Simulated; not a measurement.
The numbers below are computed, except where a source is named.
Te III, configuration [Kr] 4d10 5s1.5 5p2 4f0.5 (fractional occupations, a model configuration). Code: a radial shooting solver on a logarithmic mesh with Libxc functionals. Model: scalar-relativistic Kohn-Sham, BLYP, spin-unpolarised, spherical densities, finite nucleus; Fermi nuclear charge, rms radius 4.7423 fm.

Local quantities along the radius. ELF = 1/(1 + alpha^2) is the electron localisation function; alpha = (tau - tau_W)/tau_unif compares the Pauli kinetic energy density with that of the uniform gas. tau is taken from the large components.

```
   r/bohr * ELF (the largest magnitude, 0.999, reaches the edge; | marks zero)
 0.002843 |                                                      *
 0.003885 |                                                      *
 0.005307 |                                                      *
  0.00725 |                                                      *
 0.009826 |                                                      *
  0.01342 |                                                     *
  0.01834 |                                                   *
  0.02485 |                                        *
  0.03395 |                     *
  0.04639 |                  *
  0.06287 |                               *
  0.08589 |                                        *
   0.1173 |                               *
   0.1603 |                 *
   0.2172 |                               *
   0.2968 |                                         *
   0.4055 |                     *
   0.5495 |              *
   0.7507 |                                        *
    1.026 |                                   *
     1.39 |                *
    1.899 |                *
    2.594 |                      *
    3.544 |  *
    4.803 *
    6.562 *
    8.965 *
    12.15 *
```

On this mesh the ELF has minima near r = 0.040, 0.16, 0.47, 1.6 bohr, which separate the shells, and maxima near 0.0011 (1.00), 0.086 (0.75), 0.30 (0.76), 0.87 (0.76), 2.2 (0.43).

Self-consistent cycle (total energy in hartree, residual of the potential): 1: -6789.141925, 7e+00; 2: -6792.464143, 3e+00; 3: -6793.384060, 5e-01; 4: -6793.396982, 2e-01; 5: -6793.403035, 1e-02; 6: -6793.403652, 4e-04; 7: -6793.403611, 3e-04; 8: -6793.403611, 1e-04; 9: -6793.403611, 7e-05; 10: -6793.403611, 5e-05; 11: -6793.403611, 5e-07; 12: -6793.403611, 5e-07; 13: -6793.403611, 2e-07; 14: -6793.403611, 1e-08; 15: -6793.403611, 9e-09.

Cost: the calculation behind this needed 0.14 s (wall time) on one thread (processor not recorded).
